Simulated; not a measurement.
Born–Oppenheimer molecular dynamics of H$_{6}$O$_{3}$SSi (11 atoms, charge 0, multiplicity 1). It starts at the highest image of a converged band. Of that band: The profile has 2 maxima (images 4, 8) with wells between them (image 7): this band takes more than one step, which may be the mechanism or a detour left from its start path. Neighbouring images differ by up to 1.7 eV, so the band resolves the path poorly. A vibrational analysis at the climbing image gives one clearly imaginary mode, 1067i cm⁻¹: a first-order saddle point.

Level of theory: RKS B3LYP-D4/def2-SVP.

```yaml
ensemble: NVE (velocity Verlet)
time_step: 0.5 fs
steps_asked: 200
starting_velocities_drawn_for: 100 K
seed: 10668
```

First frame:

```xyz
11
Properties=species:S:1:pos:R:3
Si 0.213 0.222 0.064
H -0.136 -0.088 1.740
O 1.704 -0.156 -0.557
H 1.699 -1.055 -0.920
O -0.890 1.274 -0.597
H -1.573 0.804 -1.094
O -0.500 -1.292 -0.228
H -1.292 -1.518 0.274
S 1.171 2.120 1.186
H 2.362 1.513 1.394
H 0.332 0.775 1.840
```

How far do the bonds stretch over the last three quarters of this one trajectory? (Pairs bonded in most of those frames.)


| bond | mean (Å) | spread (Å) | shortest | longest |
| --- | --- | --- | --- | --- |
| Si1–H2 | 1.489 | 0.053 | 1.41 | 1.58 |
| Si1–O3 | 1.679 | 0.021 | 1.64 | 1.71 |
| Si1–O5 | 1.663 | 0.023 | 1.63 | 1.70 |
| Si1–O7 | 1.678 | 0.039 | 1.62 | 1.73 |
| O3–H4 | 0.965 | 0.007 | 0.95 | 0.98 |
| O5–H6 | 0.971 | 0.010 | 0.95 | 0.99 |
| O7–H8 | 0.965 | 0.017 | 0.94 | 0.99 |
| S9–H10 | 1.352 | 0.011 | 1.34 | 1.37 |
| S9–H11 | 1.378 | 0.081 | 1.25 | 1.50 |

Mean temperature of the second half: 1326 K. The conserved energy stayed within 0.14 meV per atom of its start (net change -0.13 meV per atom), so the integration is sound. The system heated up, since it started high on the potential surface and ran downhill. A run of 0.1 ps of so small a system gives no equilibrium averages. The orbitals stay closed-shell, which can raise the energy where a bond breaks towards radicals; this wasn't checked here.

Time of the run: 8.1 min on 4 threads of Arm Neoverse N1, with other jobs on the host, peak memory 0.25 GiB.
